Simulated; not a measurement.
Harmonic frequencies (cm⁻¹) at PBE0-D4/def2-TZVP from the program: 41, 75, 112, 205, 218, 275, 342, 376, 506, 540, 562, 639, 702, 849, 880, 1019, 1076, 1121, 1149, 1162, 1295, 1362, 1411, 1440, 1502, 1881, 2553, 2624, 2983, 3003, 3047, 3079, 3856.

Each molecule was computed in one conformer, which needn't be the lowest.

**Question.** Which molecule is it?
A. `[BH2][AlH][CH2]OC`
B. `NB[S][GeH3]`
C. `[BH2][AlH][CH2]CO`
D. `ClCC1CO1`

**Answer.** C.

Wall times of runs on species here: PBE0-D4/def2-TZVP vibrational analysis (4 runs), 65 s to 2 min each. They ran on 4 threads of various AMD EPYC, Arm Neoverse and Intel Xeon processors. Shared hosts; development build.
